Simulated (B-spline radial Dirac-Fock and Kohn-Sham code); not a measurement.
Elastic and transport cross sections of rutherfordium for electrons

Method: relativistic (Dirac) partial waves in the static field of the Dirac-Fock atom with Furness-McCarthy exchange, without polarisation or absorption potentials. Computed with a B-spline atomic structure program. Below a few hundred eV the neglected polarisation potential matters, most of all at small angles. σ_tr1 and σ_tr2 weight the cross section with 1 − P₁ and 1 − P₂ of cos θ; "backward" is the share scattered beyond 90°.

```
energy (eV)  σ (a₀²)  σ_tr1 (a₀²)  σ_tr2 (a₀²)  σ/σ_tr1  backward (%)
         50     52.0         11.0         17.8     4.71           7.1
       68.3     46.2         8.27         11.0     5.59           6.8
       88.5     40.8         8.71         8.26     4.69           9.6
        100     38.0         9.68         8.26     3.92            12
        101        ?            ?            ?        ?             ?
        102     37.5         9.86         8.33     3.80            12
        104     37.0         10.0         8.41     3.68            13
        114     34.4         10.9         8.98     3.15            15
        142     26.9         11.9         10.2     2.26            22
        145     26.1         11.9         10.2     2.21            22
        200     17.0         8.25         7.87     2.06            24
        217     15.9         7.18         7.09     2.21            21
        221     15.7         6.96         6.93     2.25            21
        268     14.6         5.19         5.81     2.82            14
        298     14.6         4.61         5.55     3.16            12
        300     14.6         4.58         5.54     3.18            11
        329     14.6         4.26         5.45     3.43           9.8
        500     14.6         3.69         5.09     3.96            10
        508     14.6         3.67         5.06     3.97            10
        521     14.5         3.65         5.01     3.98            10
        522     14.5         3.65         5.01     3.98            10
```

Question: Fill in the row for 101 eV.

Answer: σ = 37.7 a₀², σ_tr1 = 9.77 a₀², σ_tr2 = 8.29 a₀², σ/σ_tr1 = 3.86, backward 12 %. The ratio σ/σ_tr1 is roughly the number of elastic collisions that randomise the direction.
